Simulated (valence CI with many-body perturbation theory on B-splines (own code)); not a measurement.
**Rn XV: magnetic and hyperfine properties of the levels**

Calculated by configuration interaction combined with many-body perturbation theory (CI+MBPT): four valence electrons over a frozen Dirac-Fock core [Xe] 4f14, radial functions for each j: 7 s, 7 p, 8 d, 6 f, 4 g, 1 h, with the one-electron correlation potential Σ1 (screened to all orders), the two-electron term Σ2, the three-electron term Σ3, Breit, model QED; selected single and double excitations, second order for the rest, scaled by the run's own slope (own B-spline code, finite nucleus).

No measured levels were compared; by estimate terms of the open shell hold to 2 to 4 % of their energy, and close levels can change places. Excitations out of the core, of the other parity, are not computed and may begin above about 60.5 eV (a cautious bound); beyond it only levels of the ground parity were kept, without lifetimes.

A/g_I is the dipole constant over the nuclear g factor μ/I (μ in nuclear magnetons, uniformly magnetised nucleus), B/Q the quadrupole constant per barn. Both hold the static response of the core; the bare values leave it out. Large factors of s and p1/2 electrons are usually good to 5 to 10 %; those of open d and f shells near neutrality can be off by tens of per cent, and small factors of p3/2, d and f electrons come from cancelling terms and can be off by a factor of two or in sign, in half-filled shells by more. B is blank for J = 1/2, where it vanishes, and for nearly pure S terms. Energies count from the lowest level. Levels with J = 0 are left out.

Levels are named by their leading jj configuration (3d3/2^4 stands for four electrons in 3d with j = 3/2), which in mixed levels can hold well under half, so a name can repeat and another be missing. Letters in brackets count levels of one name in rising energy.

| Level | E (cm⁻¹) | g | A/g_I (MHz) | A/g_I bare | B/Q (MHz/b) | B/Q bare |
| --- | --- | --- | --- | --- | --- | --- |
| (5d3/2^3 5d5/2) J=1 | 32711 | 1.499 | -2120 | -485 | 1590 | 1390 |
| (5d3/2^3 5d5/2) J=2 | 48777 | 1.338 | 732 | 2070 | 3040 | 2670 |
| (5d3/2^3 5d5/2) J=4 | 51680 | 1.114 | 3460 | 4080 | -549 | -706 |
| (5d3/2^3 5d5/2) J=3 | 55161 | 1.237 | 2230 | 3310 | 1770 | 1470 |
| (5d3/2^2 5d5/2^2) J=4 [a] | 83965 | 1.160 | 2610 | 3300 | -2120 | -2020 |
| (5d3/2^2 5d5/2^2) J=2 [a] | 85255 | 1.099 | 1890 | 2050 | 3430 | 3120 |
| (5d3/2^2 5d5/2^2) J=3 [a] | 86749 | 1.085 | 2810 | 3110 | 865 | 777 |
| (5d3/2^2 5d5/2^2) J=5 | 93738 | 1.083 | 3400 | 3810 | 3910 | 3430 |
| (5d3/2^2 5d5/2^2) J=1 | 97051 | 1.184 | 3100 | 4040 | 246 | 172 |
| (5d3/2^2 5d5/2^2) J=6 | 98920 | 1.089 | 3540 | 4020 | 4640 | 4050 |
| (5d3/2^2 5d5/2^2) J=4 [b] | 104770 | 1.032 | 4100 | 4370 | -1560 | -1330 |
| (5d3/2^2 5d5/2^2) J=3 [b] | 105160 | 1.124 | 3490 | 4170 | 1500 | 1330 |
| (5d3/2^2 5d5/2^2) J=2 [b] | 105980 | 1.115 | 3200 | 3740 | 1430 | 1250 |
| (5d3/2^2 5d5/2^2) J=2 [c] | 123420 | 1.016 | 4920 | 5280 | -458 | -468 |
| (5d3/2^2 5d5/2^2) J=4 [c] | 124340 | 1.232 | 1800 | 2740 | 4350 | 3910 |
| (5d3/2 5d5/2^3) J=3 [a] | 134740 | 1.143 | 1910 | 2350 | 716 | 736 |
| (5d3/2 5d5/2^3) J=4 [a] | 138340 | 1.106 | 2640 | 3020 | -30.2 | -88.3 |
| (5d3/2 5d5/2^3) J=1 [a] | 141740 | 0.864 | 4840 | 4250 | 1650 | 1420 |
| (5d3/2 5d5/2^3) J=5 | 142360 | 1.148 | 2650 | 3280 | -2860 | -2580 |
| (5d3/2^2 5d5/2^2) J=2 [d] | 142480 | 1.270 | 1960 | 3150 | -1570 | -1350 |
| (5d3/2 5d5/2^3) J=6 | 144720 | 1.075 | 3410 | 3770 | 5950 | 5410 |
| (5d3/2 5d5/2^3) J=2 [a] | 154870 | 1.013 | 4210 | 4390 | 3710 | 3220 |
| (5d3/2 5d5/2^3) J=3 [b] | 157160 | 1.090 | 3250 | 3670 | 2200 | 2110 |
| (5d3/2 5d5/2^3) J=3 [c] | 175750 | 1.064 | 3720 | 4090 | 5890 | 5180 |
| (5d3/2 5d5/2^3) J=1 [b] | 175810 | 1.450 | -1040 | 580 | -2620 | -2280 |
| (5d3/2 5d5/2^3) J=4 [b] | 179140 | 1.037 | 3890 | 4130 | 5670 | 5170 |
| (5d3/2 5d5/2^3) J=2 [b] | 182340 | 1.112 | 3230 | 3770 | -4760 | -4200 |
| (5d5/2^4) J=4 | 193840 | 1.162 | 2170 | 2770 | -5050 | -4450 |
| (5d5/2^4) J=2 | 212010 | 1.030 | 3100 | 3130 | 588 | 461 |
| (5d3/2^3 6s) J=1 | 553100 | 0.239 | -40900 | -38700 | -2210 | -2000 |
| (5d3/2^3 6s) J=2 | 558590 | 1.049 | 52600 | 48900 | -4600 | -4180 |
| (5d3/2^2 5d5/2 6s) J=3 [a] | 589790 | 1.233 | 31100 | 29500 | -2150 | -2020 |
| (5d3/2^2 5d5/2 6s) J=2 [a] | 593240 | 1.082 | -7730 | -6490 | -458 | -477 |
| (5d3/2^2 5d5/2 6s) J=1 [a] | 601440 | 1.768 | 15200 | 15900 | 1040 | 882 |
| (5d3/2^2 5d5/2 6s) J=4 [a] | 602350 | 1.203 | 20800 | 20000 | 1630 | 1320 |

Time and hardware: the calculation behind this needed 6.2 min of wall time on one thread of Intel Xeon at 2.3 GHz. The host was shared, so the time is rough.
